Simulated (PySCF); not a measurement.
**From orbital energies to the Hartree-Fock energy**

System: H$_{2}$Zn, singlet, geometry from GFN2-xTB (such geometries of metal compounds can be far from the true shape). Level: HF/6-31G* in PySCF. Sums are taken with unrounded values, so a last digit can differ.

Occupied orbital energies (Eh, each doubly occupied): -353.30308, -44.38330, -38.95067, -38.95067, -38.94821, -5.64490, -3.85002, -3.85002, -3.84935, -0.77598, -0.77598, -0.77395, -0.77243, -0.77243, -0.46192, -0.39842. One-electron energy -2526.98484 Eh, nuclear repulsion 21.35406 Eh.

### Question
Work out the total energy, and say why twice the sum of orbital energies isn't the electronic energy.

### Answer
Twice the sum of the occupied levels is -1072.92267 Eh. It holds the one-electron energy once and the electron-electron energy twice, since each pair is counted from both sides: 2Σε = E1 + 2 E2. So E2 = (-1072.92267 - (-2526.98484))/2 = 727.03108 Eh, and E = E1 + E2 + E_nuc = -1778.59970 Eh. PySCF's converged energy is -1778.59970 Eh.
